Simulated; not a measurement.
`[SiH3][O][SbH2]` + `CCN` → `CC[NH][SbH2]` + `O[SiH3]`  (ligand exchange at the Sb–O bond)

Isolated molecules relaxed with PBE0-D4/def2-TZVP; ΔE leaves out vibrations. CCSD(T)/CBS adds triple-zeta CCSD(T) − MP2 to the extrapolated MP2 energy (def2 sets, frozen cores). DFT in def2-TZVPP. B3LYP here is the variant with VWN-RPA as its local correlation; programs differ in this. def2 core potentials past Kr. For Sb outer-core shells are correlated without core-valence functions, which leaves a few kJ/mol of doubt a bond. One conformer a species, not always the lowest.

```json
{"level": "PBE-D4", "ΔE (kJ/mol)": "21.2", "difference from CCSD(T)/CBS": "-0.7"}
{"level": "r2SCAN-D4", "ΔE (kJ/mol)": "24.6", "difference from CCSD(T)/CBS": "2.7"}
{"level": "PBE0-D4", "ΔE (kJ/mol)": "21.7", "difference from CCSD(T)/CBS": "-0.2"}
{"level": "ωB97X-V", "ΔE (kJ/mol)": "26.3", "difference from CCSD(T)/CBS": "4.4"}
{"level": "ωB97M-V", "ΔE (kJ/mol)": "24.5", "difference from CCSD(T)/CBS": "2.6"}
{"level": "B2PLYP", "ΔE (kJ/mol)": "25.7", "difference from CCSD(T)/CBS": "3.8"}
{"level": "PBE", "ΔE (kJ/mol)": "23.0", "difference from CCSD(T)/CBS": "1.1"}
{"level": "r2SCAN", "ΔE (kJ/mol)": "25.2", "difference from CCSD(T)/CBS": "3.3"}
{"level": "B3LYP", "ΔE (kJ/mol)": "29.7", "difference from CCSD(T)/CBS": "7.8"}
{"level": "SCS-MP2/def2-TZVPP", "ΔE (kJ/mol)": "21.3", "difference from CCSD(T)/CBS": "-0.6"}
{"level": "CCSD/def2-TZVPP", "ΔE (kJ/mol)": "22.2", "difference from CCSD(T)/CBS": "0.3"}
{"level": "CCSD(T)/def2-TZVPP", "ΔE (kJ/mol)": "20.0", "difference from CCSD(T)/CBS": "-1.9"}
{"level": "SCS-MP2/def2-QZVPP", "ΔE (kJ/mol)": "23.1", "difference from CCSD(T)/CBS": "1.2"}
{"level": "HF/CBS(def2)", "ΔE (kJ/mol)": "39.2", "difference from CCSD(T)/CBS": "17.3"}
{"level": "MP2/CBS(def2)", "ΔE (kJ/mol)": "17.4", "difference from CCSD(T)/CBS": "-4.5"}
{"level": "CCSD/CBS(def2)", "ΔE (kJ/mol)": "24.2", "difference from CCSD(T)/CBS": "2.3"}
{"level": "CCSD(T)/CBS", "ΔE (kJ/mol)": "21.9", "difference from CCSD(T)/CBS": "0"}
```

Largest T1 diagnostic among the species: 0.014.

In def2-TZVPP, CCSD(T) changes the Hartree–Fock value by −16.4 kJ/mol (the triples alone add −2.3 kJ/mol) and MP2 changes it by −20.9 kJ/mol.

CCSD(T)/CBS has its own doubt, a few kJ/mol and more with outer-core shells, so smaller differences from it don't rank the levels.

Wall times of runs on species here (6 to 12 atoms): PBE-D4/def2-TZVPP single point (4 runs), 1.1 to 2.9 s each on 2 to 4 threads; r2SCAN-D4/def2-TZVPP single point (4 runs), 2 to 6 s each on 2 to 4 threads; wB97X-V/def2-TZVPP single point (4 runs), 3 to 9 s each on 2 to 4 threads; wB97M-V/def2-TZVPP single point (4 runs), 3.9 to 13 s each on 2 to 4 threads; PBE0-D4/def2-TZVP relaxation (4 runs), 6 to 77 s each on 2 to 4 threads; PBE0-D4/def2-TZVP vibrational analysis (3 runs), 22 to 90 s each on 2 threads. They ran on Arm Neoverse V1 or Arm Neoverse V2 (where recorded). Some hosts were shared with other jobs. The program was a development build.
